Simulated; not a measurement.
Reactions of CH₆BClOSi (`COB([SiH3])Cl`).

Program: an electronic-structure code. Geometries: PBE0-D4/def2-TZVP. ΔE: electronic, gas phase. CCSD(T)/CBS adds triple-zeta CCSD(T) − MP2 to the extrapolated MP2 energy (def2 sets, frozen cores). This one scheme is used for every species. DFT in def2-TZVPP. For Ga outer-core shells are correlated without core-valence functions, which leaves a few kJ/mol of doubt a bond. Scalar relativity is left out up to krypton. Each species was taken in one conformer, which may not be the lowest.

| reaction | PBE0-D4 (kcal/mol) |
| --- | --- |
| `COB([SiH3])Cl` + `OC(F)BCl` → `OC(F)B([SiH3])Cl` + `COBCl` | -0.4 |
| `COB([SiH3])Cl` + `C[O][Ga]([OH])[SH]` → `C[O][Ga]([SH])[O][SiH3]` + `COBCl` | -24.2 |
| `COB([SiH3])Cl` + `OCO` → `OCO[SiH3]` + `COBCl` | -18.3 |
| `COB([SiH3])Cl` + `BN[SiH3]` → `BN([SiH3])[SiH3]` + `COBCl` | -10.6 |

(1) Give the CCSD(T)/CBS values in the same order. (Best estimate.)

Largest T1 diagnostic: 0.014, for `C[O][Ga]([OH])[SH]`.

Results:

(1) Computed: -0.4, -27.3, -21.3, -13.3 kcal/mol.

Wall times of runs on species here: PBE0-D4/def2-TZVP vibrational analysis (5 runs), 32 s to 3.5 min each. They ran on 2 to 4 threads of various Arm Neoverse processors (where recorded). Some shared hosts; development build.
